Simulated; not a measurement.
The aim was a calculation of Cl₄Fe (SMILES [Cl][Fe-]([Cl])([Cl])[Cl]), charge -1, sextet, at a GFN2-xTB geometry (such geometries of metal compounds can be far from the true shape) (a gas-phase anion, which may not be bound at this level) with PBE/STO-3G run with an electronic-structure code.

Here is a job for the program.
Input:
```yaml
crystal:
  periodic: [false, false, false]
  atoms:
    - {symbol: Fe, position_ang: [-0.00000000, -0.00000000, -0.00000000]}
    - {symbol: Cl, position_ang: [1.71855113, -0.56358205, -1.20848796]}
    - {symbol: Cl, position_ang: [0.65566275, 0.46239914, 2.02182572]}
    - {symbol: Cl, position_ang: [-0.95592471, 1.74942799, -0.87016982]}
    - {symbol: Cl, position_ang: [-1.41828916, -1.64824508, 0.05683206]}
basis:
  gaussian:
    orbitals: STO-3G
hamiltonian:
  xc: pbe
total_charge: -1
magnetization: {spin_polarized: true, initial_magnetization: 5}
scf:
  occupations: {method: fixed}
```

What the program printed (banner, timings and long lists left out):

```
Error: invalid value for `basis.gaussian`: such a run doesn't read scf.occupations; remove what it names
```

### Question
Why isn't this the intended calculation, and what should change?

### Answer
A plane-wave key was typed in a Gaussian-basis run. The program stops before any SCF cycle: `Error: invalid value for 'basis.gaussian': such a run doesn't read scf.occupations; remove what it names`. Mend: drop it.
```diff
 magnetization: {spin_polarized: true, initial_magnetization: 5}
-scf:
-  occupations: {method: fixed}
```
The mended run converges to -3070.04289 Eh.
